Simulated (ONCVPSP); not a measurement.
## Pseudopotential generation for gold: ONCV, LDA (Perdew-Zunger), fully relativistic.

Au (Z = 79), optimised norm-conserving Vanderbilt (ONCV), made with ONCVPSP 4.0.1 (LDA (Perdew-Zunger), fully relativistic). Core [Kr] 4d10 4f14, reference 5s2 5p6 5d8 (charge +3). Waves: 5s: rc 1.35 bohr, ncon 3, nbas 7, qcut 8 1/bohr, local; 5p: rc 1.40 bohr, ncon 4, nbas 9, qcut 10.4 1/bohr, 1 projector; 5d: rc 2.30 bohr, ncon 4, nbas 8, qcut 8.1 1/bohr, 1 projector. Local part: the s channel. Core correction: none.

Open shells are filled in proportion to 2j + 1.

(1) Estimate the cutoffs (Ha) at which the residual kinetic energy of the hardest occupied pseudo-wave falls to 1 and 0.1 mHa per electron.

(2) What does a ghost test show?

(3) Which valence shell sets the plane-wave cutoff?

Results:

(1) 37 Ha and 43 Ha.

(2) No bound ghost flagged; no localised positive-energy state flagged.

(3) 5p: 37 Ha for 1 mHa per electron, against 26 Ha for 5s.

Its largest configuration-test error is +19 meV (5s2 5p6 5d10). 2 of 4 tests not solved or not reliable.

Run time: the ONCVPSP run behind this took 3.9 s (wall time) on one thread (processor not recorded).
